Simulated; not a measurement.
Isolated molecules relaxed with PBE0-D4/def2-TZVP; ΔE leaves out vibrations. CBS: MP2 limit from def2 TZ/QZ plus the TZ coupled-cluster correction, frozen cores. DFT in def2-TZVPP. B3LYP here is the variant with VWN-RPA as its local correlation; programs differ in this. For Ge outer-core shells are correlated without core-valence functions, which leaves a few kJ/mol of doubt a bond. Scalar relativity is left out up to krypton. Each species was taken in one conformer, which may not be the lowest.

`CC[Si]CC` + `C[S][GeH2][Cl]` → `CC[Si]SC` + `C[CH2][GeH2][Cl]`  (redistribution)

(1) Is it downhill or uphill in electronic energy at CCSD(T)/CBS, and by how much? (Best estimate.)

(2) What do these levels give: BHLYP-D4, PBE0, B3LYP, CCSD/def2-SVP, CCSD(T)/def2-TZVPP, CCSD/CBS(def2)? (Best estimate.)

Largest T1 diagnostic among the species: 0.014.

## Answers

(1) Computed: Downhill: ΔE = -16.8 kcal/mol.

(2) The program gave: BHLYP-D4 -15.8, PBE0 -16.7, B3LYP -16.7, CCSD/def2-SVP -15.2, CCSD(T)/def2-TZVPP -16.5, CCSD/CBS(def2) -16.2 kcal/mol.

From PBE to PBE0 (25 % exact exchange), in def2-TZVPP and without D4, ΔE moves by +0.8 kcal/mol. In def2-TZVPP, CCSD(T) changes the Hartree–Fock value by −2.0 kcal/mol (the triples alone add −0.6 kcal/mol) and MP2 changes it by −2.6 kcal/mol. At CCSD(T), def2-SVP lies +1.1 kcal/mol from the extrapolated value and def2-TZVPP +0.3 kcal/mol.

Wall times of runs on species here (9 to 15 atoms): PBE0-D4/def2-TZVPP single point (4 runs), 2.9 to 4.1 s each; CCSD(T)/def2-SVP single point (4 runs), 5.5 to 9.5 s each; PBE0-D4/def2-TZVP relaxation (4 runs), 18 to 38 s each; CCSD(T)/def2-TZVPP single point (4 runs), 2.5 to 18 min each. They ran on 4 threads of Arm Neoverse V2 (where recorded). Some hosts were shared, so the times are rough. The program was a development build.
